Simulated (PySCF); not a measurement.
Metal–ligand bonds in Cd(NH2)1–Y. Gas-phase values, no solvent. One relaxed conformer stands for each flexible species; it need not be the lowest. Multiplicities are imposed; where one is given, others were not computed. Strings in code marks are SMILES.

Level of theory: PBE-D3(BJ)/def2-TZVP // PBE-D3(BJ)/def2-SVP (PySCF 2.14.0). All candidates: neutral, multiplicity 1. 

```json
{
  "HOMO–LUMO gap": "3.92 eV",
  "HOMO": "-5.83 eV",
  "LUMO": "-1.91 eV"
}
```

Q: Identify which member has these values.
(A) [Cd(NH2)(Br)]
(B) [Cd(NH2)(SH)]
(C) [Cd(NH2)(OCH3)]
(D) [Cd(NH2)2]

A: B, [Cd(NH2)(SH)]. The others give [Cd(NH2)(Br)]: 3.76 eV, -6.15 eV, -2.39 eV; [Cd(NH2)(OCH3)]: 3.56 eV, -5.51 eV, -1.95 eV; [Cd(NH2)2]: 3.91 eV, -5.41 eV, -1.50 eV
